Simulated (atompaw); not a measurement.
Building the PAW (atompaw) potential for germanium (LDA (PW92), scalar-relativistic).

The input file (atompaw 4.2.0.5):

```
Ge 32
LDA-PW scalarrelativistic loggrid 1500 logderivrange -4 5 226
4 4 3 0 0 0
4 1 2
0 0 0
c
c
c
v
c
c
v
v
2
2.10 1.60 1.95 1.15
y
-0.55
n
y
0.15
n
y
1.95
n
modrrkj vanderbiltortho besselshape
bessel
1.75
2.10
2.10
2.10
1.15
1.15
PWSCFOUT
UPFDX 0.0125d0 UPFXMIN -7.d0 UPFZMESH 32.d0
END
```

Command:

```bash
atompaw < Ge.input > Ge.log
```

The program printed (summary file):

```
[... start of the log left out ...]
   Valence                  :     -309.38973173125959

 PAW parameters:
       lmax =            2
         rc =    2.1034423838148797
        irc =         1068
   rc_shape =    1.6064562000644875
    rc_vloc =    1.9498780795435136
    rc_core =    1.1566253930665653
   Vloc: truncated form - Vps(r)=A.sin(qr)/r for r<rc
   Projector type: modified RKKJ projectors + Vanderbilt ortho.
   Bessel compensation charge shape zeroed at   1.6065E+00

 Number of basis functions     6
 No.   n  nodes  l      Energy         Cp coeff         Occ
  1    4    3    0   -0.8779903E+00 -0.2141476E+01  0.2000000E+01
  2  999    4    0   -0.5500000E+00  0.1934175E+00  0.0000000E+00
  3    4    2    1   -0.2974286E+00 -0.1013041E+02  0.2000000E+01
  4  999    3    1    0.1500000E+00  0.2676853E+00  0.0000000E+00
  5    3    0    2   -0.2172578E+01  0.3474011E+00  0.1000000E+02
  6  999    1    2    0.1950000E+01  0.2706195E+00  0.0000000E+00

 Eigenvalues of overlap operator (in the basis of projectors):
    1       -6.35825132E-02
    2        2.52609469E-03
    3        1.53479445E+00
    4        1.79108048E+00
    5        2.73991105E+00
    6        9.64550700E+00

The overlap operator has at least one negative eigenvalue!
It might be not positive definite...
Program is stopping.
This probably means that your projectors are too similar
or that your PAW basis is incomplete.
Advice: try to change your input parameters (f.i. : reference energies).
```

The run stopped because the overlap operator built from these waves and projectors is not positive definite.

The run took about 9.4 s on one core of a shared server CPU.
